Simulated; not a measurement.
All-electron atom: Pa XXI in [Xe] 4f14 5d3 (the NIST ground configuration). Calculated with a radial shooting solver on a logarithmic mesh with Libxc functionals: Dirac Kohn-Sham, relativistic LDA (MacDonald-Vosko exchange, VWN5 correlation), spin-unpolarised, spherical densities, finite nucleus; open shells fill j = l - 1/2 first; Fermi nuclear charge, rms radius 5.6995 fm.

Unscreened Slater integrals over Kohn-Sham orbitals (cm^-1). Large and small components are both included. Empty in this configuration: 5d5/2.

| integral | value |
|---|---|
| F0(5d3/2,5d3/2) | 248710 |
| F2(5d3/2,5d3/2) | 132630 |
| F0(5d3/2,5p3/2) | 256580 |
| F2(5d3/2,5p3/2) | 137000 |
| G1(5d3/2,5p3/2) | 173770 |
| G3(5d3/2,5p3/2) | 110930 |
| F0(5d3/2,5p1/2) | 266050 |
| G1(5d3/2,5p1/2) | 167730 |
| F0(5d3/2,5s1/2) | 269060 |
| G2(5d3/2,5s1/2) | 127760 |
| F0(5d3/2,5d5/2) | 245960 |
| F2(5d3/2,5d5/2) | 131110 |
| G2(5d3/2,5d5/2) | 130710 |
| G4(5d3/2,5d5/2) | 90301 |
| F0(5p3/2,5p3/2) | 265550 |
| F2(5p3/2,5p3/2) | 143560 |
| F0(5p3/2,5p1/2) | 276430 |
| G2(5p3/2,5p1/2) | 142050 |
| F0(5p3/2,5s1/2) | 279900 |
| G1(5p3/2,5s1/2) | 181580 |
| F0(5p3/2,5d5/2) | 253470 |
| F2(5p3/2,5d5/2) | 134820 |
| G1(5p3/2,5d5/2) | 170140 |
| G3(5p3/2,5d5/2) | 108500 |
| F0(5p1/2,5p1/2) | 289680 |
| F0(5p1/2,5s1/2) | 293870 |
| G1(5p1/2,5s1/2) | 203550 |
| F0(5p1/2,5d5/2) | 262420 |
| G3(5p1/2,5d5/2) | 101900 |
| F0(5s1/2,5s1/2) | 298320 |
| F0(5s1/2,5d5/2) | 265260 |
| G2(5s1/2,5d5/2) | 121110 |
| F0(5d5/2,5d5/2) | 243330 |
| F2(5d5/2,5d5/2) | 129870 |
| F4(5d5/2,5d5/2) | 89711 |

The run behind this took 0.14 s of wall time on one thread (processor not recorded).
